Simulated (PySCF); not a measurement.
NICS in isomers of C5H7N3.

Definitions: NICS(0) = −σiso at the ring centroid; NICS(1) = −σiso and NICS(1)zz = −σzz at ±1 Å along the ring normal z. Level: GIAO PBE0/pcSseg-1 (PySCF, non-relativistic, gas phase) on the GFN2-xTB geometries, one conformer each. Atom numbers follow the mapped SMILES.

Problem. Order these rings by mean NICS(1)zz, lowest (most negative) first (ppm).
A. ring N3–N4–C5–N6–C7 in `[CH2:1]=[CH:2][n:3]1[n:4][cH:5][n:6][c:7]1[CH3:8]`
B. ring C2–C3–N4–N5–C6–N8 in `[CH3:1][c:2]1[cH:3][n:4][n:5][c:6]([CH3:7])[n:8]1`
C. ring C1–N2–N3–N4–C5 in `[cH:1]1[n:2][nH:3][n:4][c:5]1[CH:6]1[CH2:7][CH2:8]1`
D. ring N4–C5–C6–N7–N8 in `[CH2:1]=[CH:2][CH2:3][n:4]1[cH:5][cH:6][n:7][n:8]1`

Solution. D (-34.2), C (-33.1), A (-27.1), B (-25.5).

```csv
SMILES,ring,NICS(0),NICS(1),NICS(1)zz,HOMA,rms pucker (Å),ring atoms with four or more neighbours
C=CCn1ccnn1,5-membered ring with 3 N; formal bonds all aromatic,-13.2,-13.3,-34.2,0.95,0.00,0
c1n[nH]nc1C1CC1,5-membered ring with 3 N; formal bonds all aromatic,-13.6,-13.2,-33.1,0.97,0.00,0
C=Cn1ncnc1C,5-membered ring with 3 N; formal bonds all aromatic,-10.2,-10.7,-27.1,0.92,0.00,0
Cc1cnnc(C)n1,6-membered ring with 3 N; formal bonds all aromatic,-3.6,-10.6,-25.5,0.98,0.00,0
```

NICS(0) gives another order. The isotropic NICS(1) gives the same order. Over the 4 rings with a HOMA value its correlation coefficient with NICS(1)zz is -0.11. HOMA uses Krygowski's 1993 parameters. NICS(1) and NICS(1)zz are means over the two faces.

Run times: 4 timed runs behind this (PBE0/pcSseg-1 NMR shielding; inputs of 15 atoms) took 19 to 49 s of wall time each, on one thread of Arm Neoverse V2 or Intel Xeon Platinum 8175M (where recorded). Some hosts were shared with other jobs, which can slow a run.
